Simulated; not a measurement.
Input file for C$_{2}$H$_{6}$Cl$_{2}$HfSe$_{2}$, SMILES `C[Se][Hf]([Cl])([Cl])[Se]C`:

```yaml
crystal:
  periodic: [false, false, false]
  atoms:
    - {symbol: C, position_ang: [1.811024, -0.710207, 1.529066]}
    - {symbol: Se, position_ang: [1.737252, -0.930232, -0.429107]}
    - {symbol: Hf, position_ang: [0.535476, 1.251942, -0.933455]}
    - {symbol: Cl, position_ang: [0.182394, 1.265857, -3.237169]}
    - {symbol: Cl, position_ang: [1.663781, 3.060028, 0.010162]}
    - {symbol: Se, position_ang: [-1.668953, 1.080619, 0.319809]}
    - {symbol: C, position_ang: [-2.339161, -0.525203, -0.608093]}
    - {symbol: H, position_ang: [0.806370, -0.582640, 1.926623]}
    - {symbol: H, position_ang: [2.255207, -1.623766, 1.919201]}
    - {symbol: H, position_ang: [2.437453, 0.141014, 1.785599]}
    - {symbol: H, position_ang: [-2.540078, -0.294695, -1.651600]}
    - {symbol: H, position_ang: [-3.265170, -0.799433, -0.106822]}
    - {symbol: H, position_ang: [-1.615594, -1.333283, -0.524205]}
basis:
  gaussian: {orbitals: def2-TZVPP}
correlation: {method: ccsd_t}
output: {orbitals: {seedname: orbitals}}
```

```sh
$ dft run in.yaml --threads 4 --pin off --events-out ev --progress --plain --max-ram 66560MiB --backend cuda --devices 0, --max-vram 37GiB
```

Output of the program, abridged:

```
Functional definition: HF
2355 factors; integrals over basis functions are off by at most 1.2e-3 eV
mean field evaluation 1: about -159065.6899 eV, gradient 3.6e1 eV
mean field evaluation 2: about -159066.0278 eV, gradient 3.7e1 eV
mean field evaluation 4: about -159070.0962 eV, gradient 5.1e0 eV
mean field evaluation 8: about -159070.2126 eV, gradient 4.0e-1 eV
mean field evaluation 16: about -159070.2145 eV, gradient 2.0e-6 eV
mean field -159070.21447951 eV, -5845.7225604581 hartree, gradient 2.0e-6 eV, S^2 0.000000; 0 other end points of the search recorded, 0 dependent functions left out
30 core orbitals not correlated: weight in the atoms' cores, before any rotation towards them, 1.000 or more for the frozen orbitals, at most 0.000 for the correlated occupied ones
reference -159070.21447951 eV, -5845.7225604581 hartree; 36, 36 occupied and 316, 316 virtual orbitals, 2355 factors
second order -43.63946506 eV of doubles, -0.00000000 eV of singles
cycle   1  -43.58116157 eV  change    5.8e-2 eV  update   1.8e-1
cycle   2  -44.58259444 eV  change    -1.0e0 eV  update   7.4e-2
cycle   3  -44.93425832 eV  change   -3.5e-1 eV  update   3.5e-2
cycle   4  -44.91439908 eV  change    2.0e-2 eV  update   1.1e-2
cycle   5  -44.90349727 eV  change    1.1e-2 eV  update   4.8e-3
cycle   6  -44.90505614 eV  change   -1.6e-3 eV  update   1.7e-3
cycle   7  -44.90506485 eV  change   -8.7e-6 eV  update   7.8e-4
cycle   8  -44.90472598 eV  change    3.4e-4 eV  update   2.7e-4
cycle   9  -44.90494153 eV  change   -2.2e-4 eV  update   1.1e-4
cycle  10  -44.90496313 eV  change   -2.2e-5 eV  update   3.8e-5
perturbative correction -2.02035632 eV, -0.0742467254 hartree
Total energy: -159117.13979897 eV, -5847.4470341409 hartree
```

Hardware: 4 threads of an AMD EPYC 7R13 on a shared host and a share of an NVIDIA H100 80 GB. Wall time 23 s, peak host memory 0.95 GiB.

MP2 recovers 93.0 % of the CCSD(T) correlation energy and the triples give 4.3 %; T1 = 0.0134.
